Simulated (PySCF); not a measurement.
¹⁷O chemical shifts

PySCF 2.14 calculation with shielding tensors at PBE0/pcSseg-1 (GIAO) and coordinates at the GFN2-xTB level; non-relativistic, averaged over atoms made equivalent by symmetry, fast rotation or ring inversion, a single conformation, no solvent model.

Shieldings were converted by a linear fit to measured shifts: ¹⁷O: δ = 266.70 − 0.911σ (rms 10.7 ppm, 155 shifts, 12.2 ppm with the 3 outliers that the fit left out vs liquid water, solution or neat liquid). A few per cent of atoms miss by over 2 rms, more outside the fitted compound classes.

**Question.** Give the ¹⁷O shifts of `C=C(C(N)=O)S(C)(=O)=O`, `CCC[C@@H]1O[C@H]1OC(F)F`, `CC(=O)/P=P\C(F)(F)F`, `C=C(OC(C)C)OC(F)F`.

**Answer.** 
```csv
compound,environment,δ (ppm)
[CH2:1]=[C:2]([C:3]([NH2:4])=[O:5])[S:6]([CH3:7])(=[O:8])=[O:9],O5: amide-type carbonyl oxygen,331.7
[CH2:1]=[C:2]([C:3]([NH2:4])=[O:5])[S:6]([CH3:7])(=[O:8])=[O:9],O8/9: S=O oxygen (×2),142.2
[CH3:1][CH2:2][CH2:3][C@@H:4]1[O:5][C@H:6]1[O:7][CH:8]([F:9])[F:10],O7: ether oxygen,93.7
[CH3:1][CH2:2][CH2:3][C@@H:4]1[O:5][C@H:6]1[O:7][CH:8]([F:9])[F:10],O5: ether oxygen,21.6
CC(=O)/P=P\C(F)(F)F,carbonyl oxygen,661.9
[CH2:1]=[C:2]([O:3][CH:4]([CH3:5])[CH3:6])[O:7][CH:8]([F:9])[F:10],O7: ether oxygen,127.5
[CH2:1]=[C:2]([O:3][CH:4]([CH3:5])[CH3:6])[O:7][CH:8]([F:9])[F:10],O3: ether oxygen,105.0
```

**Question.** Order these by ¹⁷O shift, lowest first.
A. O=[N+]([O-])c1ccc(Cl)cc1
B. CC(=O)/P=P\C(F)(F)F
C. C=CCCC1=CC(=O)[SiH2]C1
D. CCOCOCC
E. COC[Si@@H]1C[SiH2][C@H](F)C1

**Answer.** E (-36.4 ppm, ether oxygen), D (26.0 ppm, ether oxygen), A (528.0 ppm, oxygen bonded to N), B (661.9 ppm, carbonyl oxygen), C (702.1 ppm, carbonyl oxygen).

In solution the two oxygens of a carboxylic acid give one averaged line by proton exchange, and hydrogen bonding shields acid and N–H amide carbonyl oxygens by tens of ppm; neither is in these numbers.

Run times: 9 timed runs behind this (PBE0/pcSseg-1 NMR shielding; inputs of 12 to 22 atoms) needed 19 to 90 s of wall time each (median 49 s), on one thread of various Arm Neoverse and Intel Xeon processors (where recorded). Some hosts were shared, so the times are rough.
